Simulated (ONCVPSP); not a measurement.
Bk (Z = 97) ONCV: all-electron and pseudo phase curves

```
Element                 : Bk
Generator               : ONCVPSP 4.0.1
Type                    : optimised norm-conserving Vanderbilt (ONCV)
Functional              : PBEsol
Relativity              : scalar-relativistic
Frozen core             : [Xe] 4f14 5d10
Valence charge          : 19
Reference configuration : 5f9 6s2 6p6 7s1.5 (charge +0.5)
Partial waves           : 6s+7s: rc 2.40 bohr, ncon 4, nbas 8, qcut 5.3 1/bohr, 2 projectors; 6p: rc 2.80 bohr, ncon 5, nbas 8, qcut 3.9 1/bohr, 3 projectors, debl 2.9 Ha; d scattering state at 0.31 Ha: rc 2.80 bohr, ncon 4, nbas 9, qcut 3.2 1/bohr, 1 projector; 5f: rc 1.50 bohr, ncon 3, nbas 8, qcut 10.5 1/bohr, 2 projectors, debl 2.9 Ha
Local potential         : polynomial inside 1.15 bohr (lpopt 5, dvloc0 3 Ha)
Core correction         : polynomial model core, fcfact 0.75
```

In the d channel the program set the typed energies aside and used 0.050 Ha.

The phase is arctan(r·R′/R) of the radial function R(r), unwrapped; energies in Ha, scanned from -4 to 5 Ha. A pole is an energy at which the radial function vanishes at the test radius. The pseudo phase is shifted by a multiple of π to meet the all-electron one at the reference energy, and phase errors are pseudo minus all-electron; the curves can meet again beyond the range given. Levels narrower than the energy grid can be missing from the lists of poles.

Task: For each channel, where are the poles, and over which energies does the pseudopotential scatter like the atom?

Result:

| channel | radius (bohr) | reference energy (Ha) | poles, all-electron | poles, pseudo | unbroken range about the reference energy with phases within 0.05 rad | phase error 1 Ha above the reference energy (rad) |
| --- | --- | --- | --- | --- | --- | --- |
| s | 2.43 | -0.24 | -2.02, 2.52 | -2.02, 2.48 | below 4.0 | -0.001 |
| p | 2.84 | -0.99 | -0.86, 2.29 | -0.86, 2.29 | the whole range | -0.001 |
| d | 2.84 | 0.05 | 0.46, 3.77 | 0.45, 1.65, 4.38 | below 1.0 | -0.072 |
| f | 1.53 | -0.25 | 0.70 | 0.70 | the whole range | +0.000 |

Note: ghosts flagged at negative energy: s at -110.2 eV; GHOST(+) flagged for d at 42.4 eV, p at 130.8 eV. A true bound ghost makes a file unfit for plane-wave use.

Phases in the f channel:

```tsv
E (Ha)	all-electron	pseudo
-3.98	1.258	1.258
-3.74	1.243	1.243
-3.50	1.226	1.226
-3.26	1.206	1.206
-3.02	1.181	1.182
-2.78	1.153	1.153
-2.54	1.117	1.117
-2.30	1.071	1.071
-2.06	1.009	1.010
-1.82	0.924	0.924
-1.58	0.798	0.799
-1.34	0.600	0.600
-1.10	0.272	0.272
-0.86	-0.212	-0.212
-0.62	-0.702	-0.702
-0.38	-1.039	-1.040
-0.14	-1.246	-1.246
0.10	-1.379	-1.379
0.34	-1.472	-1.472
0.58	-1.541	-1.541
0.82	-1.598	-1.597
1.06	-1.646	-1.646
1.30	-1.689	-1.689
1.54	-1.731	-1.731
1.78	-1.773	-1.773
2.02	-1.817	-1.817
2.26	-1.865	-1.865
2.50	-1.921	-1.921
2.74	-1.987	-1.987
2.98	-2.070	-2.070
3.22	-2.178	-2.178
3.46	-2.324	-2.324
3.70	-2.526	-2.525
3.94	-2.801	-2.799
4.18	-3.139	-3.135
4.42	-3.480	-3.475
4.66	-3.761	-3.756
4.90	-3.968	-3.963
```

Timing: the ONCVPSP run behind this needed 7.9 s of wall time on one thread (processor not recorded).
